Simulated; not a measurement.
`C[SiH](I)C=N` + H–F → `C[SiH](F)I` + `C=N` at 600 K and 1 bar (ligand exchange at the Si–C bond).

Program: an electronic-structure code. Geometries: PBE0-D4/def2-TZVP. ΔE: electronic, gas phase. CBS: MP2 limit from def2 TZ/QZ plus the TZ coupled-cluster correction, frozen cores. This one scheme is used for every species. def2 core potentials past Kr. For I outer-core shells are correlated without core-valence functions, which leaves a few kJ/mol of doubt a bond. Each species was taken in one conformer, which may not be the lowest.

```tsv
species	CCSD(T)/CBS energy (Eh)	H − E (kJ/mol)	S (J/(mol·K))
`C[SiH](I)C=N`	-720.96820	269.3	474.0
H–F	-100.39570	42.3	194.0
`C[SiH](F)I`	-726.89319	180.6	412.5
`C=N`	-94.52360	129.6	259.4
```

H − E and S are ideal-gas, rigid-rotor, harmonic terms from PBE0-D4/def2-TZVP, for one conformer and one mirror image of each species. 1 Eh = 2625.50 kJ/mol, R = 8.31446 J/(mol·K).

Task: By hand: ΔE, ΔH, ΔS and ΔG.

Result: ΔE = (-726.89319) + (-94.52360) − (-720.96820) − (-100.39570) = -0.05289 Eh = -138.9 kJ/mol. Δ(H − E) = 180.6 + 129.6 − 269.3 − 42.3 = -1.4, so ΔH = -140.3 kJ/mol. ΔS = 412.5 + 259.4 − 474.0 − 194.0 = 3.9 J/(mol·K). ΔG = -140.3 − 600 × (3.9)/1000 = -142.6 kJ/mol.

Task: By hand: the equilibrium constant, and the temperature at which ΔG would vanish if ΔH and ΔS stayed fixed.

Result: log₁₀ K = −ΔG/(RT ln 10) = 12.4. ΔH and −TΔS have one sign here, so there is no such temperature. One of them is within its doubt of zero, so this could turn.

The number of gas molecules stays the same, so ΔS is small and ΔH decides. A doubt of 5 kJ/mol in ΔE shifts log₁₀ K by 0.4 here. Other conformers and mirror images would add mixing entropy, several J/(mol·K) or more a flexible species. Modes under 60 cm⁻¹, often nearly free rotors, make the harmonic entropy too high. These are equilibria of isolated gas molecules and say nothing of rates. Largest T1 diagnostic: 0.012 (customary marks: 0.02 for closed shells, 0.045 for open ones).

Wall times of runs on species here (2 to 11 atoms): PBE0-D4/def2-TZVP relaxation (4 runs), 0.76 to 31 s each; PBE0-D4/def2-TZVP vibrational analysis (4 runs), 1.2 s to 2.9 min each. They ran on 2 to 4 threads of Arm Neoverse V1 or Intel Xeon at 2.8 GHz (where recorded). Some hosts were shared with other jobs. The program was a development build.
